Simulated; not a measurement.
Nudged elastic band run: CH7BClN

The input (input.yaml):

```yaml
crystal:
  periodic: [false, false, false]
  atoms:
    - { symbol: B, position_ang: [0.088822, 0.191056, 0.084288] }
    - { symbol: H, position_ang: [0.209335, -0.684029, 0.906425] }
    - { symbol: Cl, position_ang: [1.587391, 0.304475, -1.017737] }
    - { symbol: H, position_ang: [-0.939845, 0.171889, -0.54697] }
    - { symbol: "N", position_ang: [0.083287, 1.583833, 0.923286] }
    - { symbol: H, position_ang: [1.001671, 1.679257, 1.358699] }
    - { symbol: C, position_ang: [-0.224764, 2.79377, 0.135139] }
    - { symbol: H, position_ang: [-1.225757, 2.680321, -0.282682] }
    - { symbol: H, position_ang: [-0.174427, 3.69324, 0.754115] }
    - { symbol: H, position_ang: [0.497203, 2.853792, -0.68028] }
    - { symbol: H, position_ang: [-0.589314, 1.479598, 1.682817] }
basis:
  gaussian: { orbitals: "6-31G*" }
hamiltonian:
  xc: pbe0
  dispersion: d4
neb:
  order_check: false
  images: 5
  f_tol: 0.5
  max_iterations: 60
  final_atoms:
    - { symbol: B, position_ang: [0.37889116, 0.5793086, -0.8288856] }
    - { symbol: H, position_ang: [-0.72587585, 0.45681292, 2.96236915] }
    - { symbol: Cl, position_ang: [1.62864703, -0.67765481, -0.95346193] }
    - { symbol: H, position_ang: [-0.63546225, 0.45066423, -1.44551053] }
    - { symbol: "N", position_ang: [0.60065579, 1.68425458, -0.02238] }
    - { symbol: H, position_ang: [1.47688315, 1.76075699, 0.47983984] }
    - { symbol: C, position_ang: [-0.31263762, 2.7889942, 0.17426396] }
    - { symbol: H, position_ang: [-1.21797767, 2.61239916, -0.41062681] }
    - { symbol: H, position_ang: [-0.59851282, 2.88742866, 1.22839169] }
    - { symbol: H, position_ang: [0.13020324, 3.73684444, -0.15441252] }
    - { symbol: H, position_ang: [-0.41121215, 0.46739302, 2.28751275] }
  initial_path:
    images:
      - { positions_ang: [[0.088822, 0.191056, 0.084288], [0.209335, -0.684029, 0.906425], [1.587391, 0.304475, -1.017737], [-0.939845, 0.171889, -0.54697], [0.083287, 1.583833, 0.923286], [1.001671, 1.679257, 1.358699], [-0.224764, 2.79377, 0.135139], [-1.225757, 2.680321, -0.282682], [-0.174427, 3.69324, 0.754115], [0.497203, 2.853792, -0.68028], [-0.589314, 1.479598, 1.682817]] }
      - { positions_ang: [[0.01277833, 0.13323506, 0.04276813], [0.09575459, -0.46414104, 1.10399547], [1.54495336, 0.16875992, -1.00586395], [-1.01610138, 0.15691009, -0.57372521], [0.19271906, 1.61225261, 0.81067001], [1.0674829, 1.69697408, 1.33649715], [-0.2308381, 2.82705099, 0.1243508], [-1.10590012, 2.67209666, -0.44990535], [-0.41176629, 3.56577606, 0.80449425], [0.50776076, 3.11600309, -0.51273565], [-0.34324112, 1.26228446, 1.63655436]] }
      - { positions_ang: [[-0.06326533, 0.07541412, 0.00124825], [-0.01782581, -0.24425307, 1.30156593], [1.50251572, 0.03304484, -0.99399091], [-1.09235776, 0.14193118, -0.60048042], [0.30215112, 1.64067221, 0.69805403], [1.13329481, 1.71469116, 1.31429531], [-0.2369122, 2.86033199, 0.1135626], [-0.98604324, 2.66387233, -0.61712871], [-0.64910559, 3.43831213, 0.85487349], [0.51831852, 3.37821419, -0.34519131], [-0.09716823, 1.04497093, 1.59029173]] }
      - { positions_ang: [[-0.139309, 0.01759317, -0.04027162], [-0.13140622, -0.02436511, 1.4991364], [1.46007808, -0.10267024, -0.98211786], [-1.16861415, 0.12695228, -0.62723563], [0.41158318, 1.66909182, 0.58543804], [1.19910671, 1.73240824, 1.29209346], [-0.2429863, 2.89361298, 0.1027744], [-0.86618636, 2.65564799, -0.78435206], [-0.88644488, 3.31084819, 0.90525274], [0.52887628, 3.64042528, -0.17764696], [0.14890465, 0.82765739, 1.54402909]] }
      - { positions_ang: [[0.03342439, 0.20483165, -0.30314295], [-0.32956276, 0.13602756, 1.98688065], [1.51626773, -0.29433176, -0.97256588], [-0.99089685, 0.23485626, -0.89999393], [0.47460738, 1.67414607, 0.38283203], [1.29169886, 1.74185782, 1.02134225], [-0.26620341, 2.85874005, 0.12660426], [-0.98345013, 2.64123172, -0.65977697], [-0.79046753, 3.16970835, 1.01296572], [0.39598527, 3.672565, -0.16990214], [-0.03780095, 0.70756927, 1.79185697]] }
      - { positions_ang: [[0.20615777, 0.39207013, -0.56601428], [-0.52771931, 0.29642024, 2.4746249], [1.57245738, -0.48599328, -0.9630139], [-0.81317955, 0.34276024, -1.17275223], [0.53763158, 1.67920032, 0.18022601], [1.384291, 1.75130741, 0.75059105], [-0.28942051, 2.82386713, 0.15043411], [-1.1007139, 2.62681544, -0.53520189], [-0.69449017, 3.02856851, 1.1206787], [0.26309425, 3.70470472, -0.16215733], [-0.22450655, 0.58748115, 2.03968486]] }
      - { positions_ang: [[0.37889116, 0.5793086, -0.8288856], [-0.72587585, 0.45681292, 2.96236915], [1.62864703, -0.67765481, -0.95346193], [-0.63546225, 0.45066423, -1.44551053], [0.60065579, 1.68425458, -0.02238], [1.47688315, 1.76075699, 0.47983984], [-0.31263762, 2.7889942, 0.17426396], [-1.21797767, 2.61239916, -0.41062681], [-0.59851282, 2.88742866, 1.22839169], [0.13020324, 3.73684444, -0.15441252], [-0.41121215, 0.46739302, 2.28751275]] }
```

Run as:

```bash
$ dft run input.yaml --threads 1 --pin off --max-ram 2048MiB --backend cpu --events-out ev --progress --plain --runs-dir out
```

Output, in part (warnings, iteration lines, the closing report on the highest movable image, with atoms numbered from 0):

```
NEB end point (image 0): max|allowed force component| = 1.975e-2 eV/Å (the criterion of neb.relax_end_points is 1.000e-1)
NEB end point (image 6): max|allowed force component| = 1.464e-2 eV/Å (the criterion of neb.relax_end_points is 1.000e-1)
NEB iter   1: max|band force component| = 6.642e0 eV/Å  barrier→ = 5.0234 eV  barrier← = 4.7723 eV  Δτ_max = 0.1975 Å  (177 SCF iters)
NEB iter   2: max|band force component| = 4.828e0 eV/Å  barrier→ = 4.4506 eV  barrier← = 4.1995 eV  Δτ_max = 0.2000 Å  (140 SCF iters)
NEB iter   3: max|band force component| = 2.599e0 eV/Å  barrier→ = 2.8342 eV  barrier← = 2.5831 eV  Δτ_max = 0.2000 Å  (137 SCF iters)
NEB iter   4: max|band force component| = 1.942e0 eV/Å  barrier→ = 2.5711 eV  barrier← = 2.3199 eV  Δτ_max = 0.1979 Å  (140 SCF iters)
NEB iter   5: max|band force component| = 1.166e0 eV/Å  barrier→ = 2.2741 eV  barrier← = 2.0230 eV  Δτ_max = 0.2000 Å  (134 SCF iters)
NEB iter   6: max|band force component| = 5.516e-1 eV/Å  barrier→ = 1.9859 eV  barrier← = 1.7348 eV  Δτ_max = 0.2000 Å  (136 SCF iters)
NEB iter   7: max|band force component| = 9.614e-1 eV/Å  barrier→ = 1.7887 eV  barrier← = 1.5376 eV  Δτ_max = 0.1010 Å  (136 SCF iters)
NEB iter   8: max|band force component| = 8.458e-1 eV/Å  barrier→ = 1.6078 eV  barrier← = 1.3567 eV  Δτ_max = 0.1000 Å  (133 SCF iters)
NEB iter   9: max|band force component| = 1.203e0 eV/Å  barrier→ = 1.4426 eV  barrier← = 1.1915 eV  Δτ_max = 0.0500 Å  (129 SCF iters)
NEB iter  10: max|band force component| = 5.228e-1 eV/Å  barrier→ = 1.3937 eV  barrier← = 1.1425 eV  Δτ_max = 0.1001 Å  (127 SCF iters)
NEB iter  11: max|band force component| = 1.090e0 eV/Å  barrier→ = 1.2945 eV  barrier← = 1.0434 eV  CI = image 3  Δτ_max = 0.0995 Å  (127 SCF iters)
NEB iter  12: max|band force component| = 1.068e0 eV/Å  barrier→ = 1.4650 eV  barrier← = 1.2139 eV  CI = image 3  Δτ_max = 0.1944 Å  (129 SCF iters)
NEB iter  13: max|band force component| = 1.513e0 eV/Å  barrier→ = 1.8386 eV  barrier← = 1.5875 eV  CI = image 3  Δτ_max = 0.1014 Å  (136 SCF iters)
NEB iter  14: max|band force component| = 1.590e0 eV/Å  barrier→ = 2.0399 eV  barrier← = 1.7888 eV  CI = image 3  Δτ_max = 0.0996 Å  (137 SCF iters)
NEB iter  15: max|band force component| = 1.064e0 eV/Å  barrier→ = 2.1126 eV  barrier← = 1.8615 eV  CI = image 3  Δτ_max = 0.2000 Å  (130 SCF iters)
NEB iter  16: max|band force component| = 2.520e0 eV/Å  barrier→ = 2.4189 eV  barrier← = 2.1678 eV  CI = image 3  Δτ_max = 0.0984 Å  (137 SCF iters)
NEB iter  17: max|band force component| = 9.180e-1 eV/Å  barrier→ = 2.1274 eV  barrier← = 1.8762 eV  CI = image 3  Δτ_max = 0.1265 Å  (131 SCF iters)
NEB iter  18: max|band force component| = 4.727e-1 eV/Å  barrier→ = 2.1099 eV  barrier← = 1.8588 eV  CI = image 3  Δτ_max = 0.0000 Å  (265 SCF iters)
Total energy: -15831.00172318 eV, -581.7785826886 hartree
Atom 0 at     0.045725     0.373799     0.094593 Å, force     0.078241     0.094456    -0.536637 eV/Å
Atom 1 at    -0.155556    -0.348181     1.262825 Å, force     0.100092     0.012469     0.057142 eV/Å
Atom 2 at     1.382835    -0.515319    -0.773060 Å, force    -0.082911     0.037008     0.132023 eV/Å
Atom 3 at    -1.046026     0.300264    -0.390207 Å, force    -0.007424    -0.002863     0.030352 eV/Å
Atom 4 at     0.353538     1.744504     0.675045 Å, force     0.229314     0.333832    -0.292451 eV/Å
Atom 5 at     1.331394     1.885191     0.898227 Å, force     0.010021    -0.042904     0.008061 eV/Å
Atom 6 at    -0.277086     2.948443     0.141636 Å, force    -0.020480    -0.107738    -0.012151 eV/Å
Atom 7 at    -0.843732     2.704864    -0.762550 Å, force    -0.019573     0.022761     0.020798 eV/Å
Atom 8 at    -0.961417     3.412534     0.861436 Å, force     0.002373    -0.023910     0.030941 eV/Å
Atom 9 at     0.483831     3.688880    -0.126088 Å, force    -0.011170     0.005267    -0.000990 eV/Å
Atom 10 at     0.000096     0.552224     1.435242 Å, force    -0.278483    -0.328376     0.562911 eV/Å
Dipole moment:    -0.135658     0.504914     0.415078 e Å
```

The forces met the threshold. The threshold of 0.5 eV/Å is loose, so the images may lie well off the minimum-energy path. Neighbouring images differ by up to 1.8 eV, so the band resolves the path poorly. The order of the stationary point at the top wasn't checked. The orbitals stay closed-shell, which can raise the energy where a bond breaks towards radicals; this wasn't checked here.

Final band (atoms are numbered from 1 in the order of the input):

```
image  path coordinate (Å)  energy (kcal/mol)  B1–H2 (Å)  N5–H11 (Å)  H2–H11 (Å)
    0                 0.00                0.0       1.21        1.02        2.43
    1                 0.99                2.2       1.21        1.02        2.34
    2                 1.99                7.6       1.22        1.02        2.00
    3                 2.98               48.7       1.39        1.46        0.93
    4                 4.22               12.7       2.45        2.39        0.74
    5                 5.46                6.1       3.52        2.85        0.74
    6                 6.70                5.8       3.95        2.80        0.74
```

The run took 5.5 min on 1 thread of Arm Neoverse V1, with other jobs on the host, peak memory 0.16 GiB.
